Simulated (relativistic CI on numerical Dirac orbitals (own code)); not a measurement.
No74+: q coefficients and field-shift factors

These numbers are calculated, not measured: Dirac-Coulomb-Breit CI, KLI orbitals optimised for each configuration, derivatives by finite differences, unscaled Slater integrals, QED left out (own radial code, finite nucleus).

CI space (outside the closed core [Ne] 3s2): 3p6 3d10, 3p6 3d9 4s, 3p6 3d9 4p, 3p6 3d9 4d, 3p5 3d10 4s, 3p6 3d9 4f, 3p6 3d8 4s2, 3p5 3d10 4p. Levels of other configurations are missing.

With x = (α/α₀)² − 1 an excitation energy changes as ω = ω₀ + qx; K = 2q/ω₀ is the relative enhancement. Terms are leading LS components, so labels can repeat. The field-shift factor is F = δν/δ⟨r²⟩ for the transition from the lowest level.

Lowest level 3p6 3d10 1S_0.

```
            Level  ω₀ (cm⁻¹)    q (cm⁻¹)       K  F (GHz/fm²)
  3p6 3d9 4s 3D_3   26936880  -9.423e+06    -0.7        44200
  3p6 3d9 4s 1D_2   26963528  -9.412e+06  -0.698        44100
 3p6 3d9 4p 3P°_2   28388226   -8.97e+06  -0.632         8440
 3p6 3d9 4p 3F°_3   28400005  -8.973e+06  -0.632         8410
  3p6 3d9 4s 3D_1   29410706  -6.858e+06  -0.466        44500
  3p6 3d9 4s 3D_2   29424997  -6.857e+06  -0.466        44500
 3p6 3d9 4p 3F°_2   30856415  -6.418e+06  -0.416         8770
 3p6 3d9 4p 3D°_1   30906857  -6.395e+06  -0.414         8750
 3p6 3d9 4p 3F°_4   33048081  -1.819e+06   -0.11         1620
 3p6 3d9 4p 1D°_2   33062866  -1.866e+06  -0.113         2090
 3p6 3d9 4p 1P°_1   33076558  -1.877e+06  -0.113         2220
 3p6 3d9 4p 3D°_3   33113477  -1.812e+06  -0.109         1620
3p5 3d10 4s 3P°_2   34292950  -6.341e+06   -0.37        44300
```

At this charge energies of transitions that change n are usually good to better than 1 %, and those within a shell (Δn = 0) to a few per cent.
